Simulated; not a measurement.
Charge is removed step by step from the 4d5/2 level of Ag, starting from [Kr] 4d(3/2: 4, 5/2: 6) 5s1. Calculated with a radial shooting solver on a logarithmic mesh with Libxc functionals: Dirac Kohn-Sham, PBEsol, spin-unpolarised, spherical densities, finite nucleus; Fermi nuclear charge, rms radius 4.5454 fm. At the starting occupation the eigenvalue is -7.235 eV. Estimate the energy to remove one whole electron from this level, the eigenvalue at the end, and how far E(n) bends from a straight line.

Answer. Delta-SCF 12.925 eV; final eigenvalue -18.993 eV; the deviation from the straight line is -1.472 eV at 0.5 electron removed, the largest on the grid computed. Slater's transition state (half an electron removed) gives 12.831 eV. Integrating minus the eigenvalue over the occupation (Janak's theorem) gives 12.925 eV. The mean slope of the eigenvalue, de/dn, is 11.8 eV per electron.

Cost: 5 timed runs behind this took 0.11 to 0.12 s of wall time each (median 0.12 s), on one thread (processor not recorded).
